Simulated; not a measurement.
Two members of one family (Series CuX(CO)), computed with an electronic-structure code in the gas phase. The two geometries come from different levels. Binding counts from free atoms in the multiplicity of their measured ground term, without zero-point energy. Names give formal oxidation states. The structures are stationary points that may keep the symmetry of their start.

First: Cu(CO)Br (singlet, charge 0, PBE0-D4/def2-SVP geometry).

```xyz
4

Cu    0.046    0.606    0.198
C    -0.070   -1.113   -0.387
O    -0.151   -2.185   -0.735
Br    0.175    2.691    0.925
```

```tsv
level	HOMO (eV)	LUMO (eV)	gap (eV)	binding per atom (eV)
PBE-D4/def2-SVP	-6.07	-3.27	2.80	4.44
PBE-D4/def2-TZVP	-6.40	-3.48	2.92	4.28
r2SCAN-D4/def2-TZVPD	-6.71	-3.42	3.29	4.16
B97M-V/def2-TZVP	-6.61	-3.28	3.33	4.06
ωB97X-V/def2-TZVP	-9.65	-0.35	9.31	4.04
```

Metal–donor distances: 1 × C 1.82 Å, 1 × Br 2.21 Å.

Second: Cu(CO)Cl (singlet, charge 0, r2SCAN-D4/def2-TZVP geometry).

```xyz
4

Cu   -0.010   -0.189    0.626
C     0.017    0.323   -1.070
O     0.034    0.650   -2.156
Cl   -0.041   -0.783    2.600
```

**Question.** Estimate how these quantities change from the first to the second (second minus first).

**Answer.** 
| level | Δ HOMO (eV) | Δ LUMO (eV) | Δ gap (eV) | Δ binding per atom (eV) |
| --- | --- | --- | --- | --- |
| PBE-D4/def2-SVP | -0.26 | 0.05 | 0.31 | 0.09 |
| PBE-D4/def2-TZVP | -0.33 | 0.01 | 0.35 | 0.10 |
| r2SCAN-D4/def2-TZVPD | -0.37 | 0.00 | 0.37 | 0.10 |
| B97M-V/def2-TZVP | -0.36 | 0.01 | 0.38 | 0.13 |
| ωB97X-V/def2-TZVP | -0.54 | 0.05 | 0.59 | 0.09 |

Metal–donor distances: 1 × C 1.77 Å, 1 × Cl 2.06 Å.

Time and hardware: 20 timed runs behind this (inputs of 4 atoms) took 0.55 to 94 s of wall time each (median 4 s), on 4 threads of Arm Neoverse V2. Of these: PBE-D4/def2-SVP single point (2 runs), 0.55 to 0.65 s each; B97M-V/def2-TZVP single point (2 runs), 3.4 to 4.4 s each; r2SCAN-D4/def2-TZVP relaxation, 8 s; r2SCAN-D4/def2-TZVPD single point (4 runs), 3.1 to 94 s each. The times give a sense of scale, and aren't a controlled comparison. The hosts were shared, so the times are rough. The program was a development build.
